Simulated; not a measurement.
Spin polarisation of the 6p3 shell in the polonium ion Po+. Start: [Hg] 6p(up 1.5, down 1.5); electrons of 6p are moved from spin down to spin up, other shells keep equal spins. Method: scalar-relativistic Kohn-Sham, PBE, spin-polarised, spherical densities, point nucleus; computed with a radial shooting solver on a logarithmic mesh with Libxc functionals.

[
 {"moment (Bohr magnetons)": "0", "E - E(0) (eV)": "0.000", "e(6p up) (eV)": "-12.970", "e(6p down) (eV)": "-12.970", "6s down minus up (eV)": "0.000", "5d down minus up (eV)": "0.000"},
 {"moment (Bohr magnetons)": "0.75", "E - E(0) (eV)": "-0.099", "e(6p up) (eV)": "-13.218", "e(6p down) (eV)": "-12.690", "6s down minus up (eV)": "0.457", "5d down minus up (eV)": "0.093"},
 {"moment (Bohr magnetons)": "1.5", "E - E(0) (eV)": "-0.396", "e(6p up) (eV)": "-13.433", "e(6p down) (eV)": "-12.376", "6s down minus up (eV)": "0.918", "5d down minus up (eV)": "0.188"},
 {"moment (Bohr magnetons)": "2.25", "E - E(0) (eV)": "-0.891", "e(6p up) (eV)": "-13.618", "e(6p down) (eV)": "-12.033", "6s down minus up (eV)": "1.382", "5d down minus up (eV)": "0.286"},
 {"moment (Bohr magnetons)": "3", "E - E(0) (eV)": "-1.585", "e(6p up) (eV)": "-13.772", "e(6p down) (eV)": "-11.650", "6s down minus up (eV)": "1.845", "5d down minus up (eV)": "0.387"}
]

At moment 3 the spin-polarisation energy is -1.585 eV and the 6p exchange splitting 2.122 eV, that is 0.707 eV per Bohr magneton; E = -I m^2/4 would give I = 0.704 eV.

Time and hardware: 5 timed runs behind this took 0.33 to 0.41 s of wall time each (median 0.35 s), on one thread (processor not recorded).
